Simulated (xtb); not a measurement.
xtb input:

```bash
xtb mol.xyz --gfn 2 --ohess tight --chrg 1 --uhf 1
```
mol.xyz:
```
4

Au    -0.02679920     0.51604071    -0.44224301
Cl    -0.23909760     2.08849923    -1.90110084
O      0.16850929    -1.66406627     1.55876959
C      0.09805179    -0.88468967     0.75148107
```

**Question.** Which total energy does the run end on?

**Answer.** -14.06980 Eh (GFN2-xTB).
